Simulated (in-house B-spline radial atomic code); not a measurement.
# The uranium ion U³⁺: [Xe] 4f14 (5d3/2)3 (5d5/2)6 5f4 6s2 6p6 (with a hole in an inner shell)

Computed with an all-electron radial atomic-structure program (B-spline basis): Dirac-Hartree-Fock, average of the jj configuration, Fermi nucleus of rms radius 5.8571 fm.

Z_r = [3n² - l(l+1)]/(2<r>); Z_e = n√(-2ε); the last column is Slater's effective charge. Values are occupation-weighted means over j. An effective charge above Z reflects the relativistic contraction of the inner shells.

| shell | electrons | ε (eV) | <r> (bohr) | Z_r | Z_e | Slater |
| --- | --- | --- | --- | --- | --- | --- |
| 1s | 2 | -116470 | 0.01366 | 109.82 | 92.52 | 91.70 |
| 2s | 2 | -21965 | 0.05653 | 106.14 | 80.36 | 87.85 |
| 2p | 6 | -18601 | 0.05262 | 95.01 | 73.95 | 87.85 |
| 3s | 2 | -5650 | 0.147 | 91.81 | 61.13 | 80.75 |
| 3p | 6 | -4688 | 0.1504 | 83.08 | 55.69 | 80.75 |
| 3d | 10 | -3703.3 | 0.1384 | 75.84 | 49.49 | 70.85 |
| 4s | 2 | -1505.8 | 0.3198 | 75.04 | 42.08 | 64.25 |
| 4p | 6 | -1182 | 0.3417 | 67.31 | 37.28 | 64.25 |
| 4d | 10 | -810.35 | 0.3571 | 58.81 | 30.87 | 52.85 |
| 4f | 14 | -434.91 | 0.3541 | 50.83 | 22.62 | 41.45 |
| 5s | 2 | -368.54 | 0.6705 | 55.93 | 26.02 | 34.35 |
| 5p | 6 | -263.79 | 0.7471 | 48.85 | 22.02 | 34.35 |
| 5d | 9 | -138.44 | 0.8836 | 39.04 | 15.95 | 21.20 |
| 6s | 2 | -81.371 | 1.482 | 36.43 | 14.67 | 11.70 |
| 6p | 6 | -52.501 | 1.764 | 30.05 | 11.79 | 11.70 |
| 5f | 4 | -32.668 | 1.358 | 23.19 | 7.75 | 13.95 |

The least bound orbital is 5f5/2 at -32.5 eV, while the most diffuse is 6p3/2 (<r> = 1.83 bohr against 1.356 bohr): energy order and size order differ. The part-filled 5d shell lies below the filled 6p shell in orbital energy.

For the 1s electron the small component carries 12.7 % of the norm, the zero-frequency Breit interaction raises the level by 510.9 eV, self-energy by 350 eV, and vacuum polarisation lowers it by 87.19 eV.

The run behind this took 1.3 s of wall time on one thread (processor not recorded).
